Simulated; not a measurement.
Series CrX3L3: gap (eV) at several levels, gas phase, relaxed structures. HOMO and LUMO are taken over both spins. Names give formal oxidation states. The structures are stationary points that may keep the symmetry of their start.

| species | state | geometry | PBE-D4/def2-SVP | PBE-D4/def2-TZVP | r2SCAN-D4/def2-TZVP | B3LYP-D4/def2-TZVP | PBE0-D4/def2-SVP | PBE0-D4/def2-TZVP |
| --- | --- | --- | --- | --- | --- | --- | --- | --- |
| fac-CrBr3(PH3)3 (CrP3H9Br3) | quartet | PBE0-D4/def2-SVP | 2.07 | 2.03 | 2.66 | 4.12 | 4.44 | 4.57 |
| fac-CrCl3(PH3)3 (CrP3H9Cl3) | quartet | PBE-D4/def2-SVP | 2.14 | 2.10 | 2.88 | 4.49 | 4.84 | 4.98 |

(1) Estimate the rows for fac-CrBr3(py)3 (C15H15Br3CrN3) (quartet, PBE-D4/def2-SVP geometry).

(1) 
```
                       species    state         geometry  PBE-D4/def2-SVP  PBE-D4/def2-TZVP  r2SCAN-D4/def2-TZVP  B3LYP-D4/def2-TZVP  PBE0-D4/def2-SVP  PBE0-D4/def2-TZVP
fac-CrBr3(py)3 (C15H15Br3CrN3)  quartet  PBE-D4/def2-SVP             1.63              1.66                 2.28                3.41              3.74               3.87
```

Over the 3 species that have every level, the mean is 1.95 at PBE-D4/def2-SVP, 1.93 at PBE-D4/def2-TZVP, 2.61 at r2SCAN-D4/def2-TZVP, 4.01 at B3LYP-D4/def2-TZVP, 4.34 at PBE0-D4/def2-SVP, 4.47 at PBE0-D4/def2-TZVP. Orbital gaps grow with the share of exact exchange and aren't one observable across functionals.

Run times: 31 timed runs behind this (inputs of 16 to 37 atoms) took 7.5 s to 2 min of wall time each (median 33 s), on 2 to 4 threads of various AMD EPYC, Arm Neoverse and Intel Xeon processors, plus one NVIDIA H100 GPU for 10 of the runs. The hosts and some GPUs were shared, and the program was a development build.
